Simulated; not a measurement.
Reactions of H8N4Si, SMILES `N[Si](N)(N)N`.

Gas-phase electronic energies from the program, PBE0-D4/def2-TZVP geometries. CCSD(T)/CBS is the MP2 limit (def2-TZVPP, def2-QZVPP) plus CCSD(T) − MP2 in def2-TZVPP, frozen cores. This one scheme is used for every species, atoms too. Double bonds are as drawn, so ΔE can hold a change between cis and trans. DFT in def2-TZVPP. No spin–orbit coupling; open shells (•) take unrestricted orbitals. Spin–orbit coupling would lower the free atoms: a little for Si. Elements past krypton have def2 core potentials. Bonds to Ge, Sn are less sure, by a few kJ/mol each and by 10 to 20 or more in all where they break to atoms, as the def2 sets lack core-valence functions. Scalar relativity is left out up to krypton. Each species was taken in one conformer, which may not be the lowest.

| reaction | CCSD/CBS(def2) (eV) | ωB97X-V (eV) |
| --- | --- | --- |
| `N[Si](N)(N)N` + `O[SiH]([SiH3])S` → `N[SiH](N)N` + `N[SiH2][SiH](O)S` | 0.23 | 0.21 |
| `N[Si](N)(N)N` → 8 H• + 4 N• + Si• | 47.78 | 48.70 |
| `N[Si](N)(N)N` + H₂O → `N[Si](N)(N)O` + NH₃ | -0.58 | -0.60 |
| `N[Si](N)(N)N` + H–F → `N[Si](N)(N)F` + NH₃ | -1.05 | -1.08 |
| `N[Si](N)(N)N` + HCl → `N[Si](N)(N)Cl` + NH₃ | -0.52 | -0.56 |
| `N[Si](N)(N)N` + `OCOC[SiH3]` → `N[Si](N)(N)O` + `NCOC[SiH3]` | -0.64 | -0.60 |
| `N[Si](N)(N)N` + `B/C=C(\F)Cl` → `N[Si](N)(N)Cl` + `B/C=C(/N)F` | -1.09 | -1.18 |
| `N[Si](N)(N)N` + `[BH2][GeH]([CH3])[OH]` → `N[Si](N)(N)O` + `[BH2][GeH]([CH3])[NH2]` | -0.30 | -0.28 |
| `N[Si](N)(N)N` + `[NH2][Sn]([F])([Cl])[Cl]` → `N[Si](N)(N)F` + `[NH2][Sn]([NH2])([Cl])[Cl]` | -0.64 | -0.60 |
| `N[Si](N)(N)N` + CH₄ → `C[Si](N)(N)N` + NH₃ | 0.68 | 0.67 |

(1) Give the CCSD(T)/CBS values in the same order. (An estimate is asked.)

Largest T1 diagnostic: 0.013, for `B/C=C(/N)F`.

Results:

(1) Computed: 0.23, 48.50, -0.57, -1.02, -0.53, -0.62, -1.06, -0.30, -0.63, 0.67 eV.

Wall-clock times of runs on species here (2 to 14 atoms): CCSD(T)/def2-QZVPP single point (5 runs), 0.75 to 10 s each on 2 threads; wB97X-V/def2-TZVPP single point (21 runs), 0.4 to 28 s each on 2 to 4 threads; PBE0-D4/def2-TZVP relaxation (21 runs), 0.65 s to 2.3 min each on 2 to 4 threads; CCSD(T)/def2-TZVPP single point (21 runs), 0.25 s to 8.1 min each on 2 to 4 threads. They ran on various AMD EPYC, Arm Neoverse and Intel Xeon processors (where recorded). Some hosts were shared with other jobs. The program was a development build.
